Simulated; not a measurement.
def2 core potentials replace the inner electrons of Sn.

Cartesian coordinates (Å):
```xyz
21

Sn     0.7535     0.1991    -0.0119
Sn     0.3392    -2.9197    -2.1696
Sn    -2.0042     0.0464    -2.6393
Sn    -2.2415    -2.0898     0.5029
S      2.0231    -1.5542    -1.1041
S     -0.4485     1.5760    -1.6043
S     -0.7139    -0.6662     1.7117
S     -3.6033    -0.8417    -1.0592
S     -1.1340    -3.9596    -0.5601
S     -0.8763    -1.7040    -3.8699
H      1.1577    -4.1849    -2.9696
H     -2.8965     0.9432    -3.7840
H     -3.3133    -2.7567     1.6506
C      2.1374     1.5008     1.0199
C      1.3771     2.5728     1.7109
C      1.0578     2.5700     3.0092
H      2.8252     1.8795     0.2492
H      2.6916     0.8495     1.7126
H      1.0277     3.4005     1.0813
H      1.3705     1.7593     3.6755
H      0.4704     3.3794     3.4488
```
Charge 0, multiplicity 1.

Q: What LUMO, dipole moment, HOMO–LUMO gap, HOMO and total energy does CAM-B3LYP-D3(BJ)/def2-SVP // PBE0-D3(BJ)/def2-SVP give?

A: 
```json
{
 "LUMO": "-0.89 eV",
 "dipole_moment": "1.24 D",
 "HOMO–LUMO gap": "7.50 eV",
 "HOMO": "-8.39 eV",
 "total_energy": "-3364.8966 Ha"
}
```
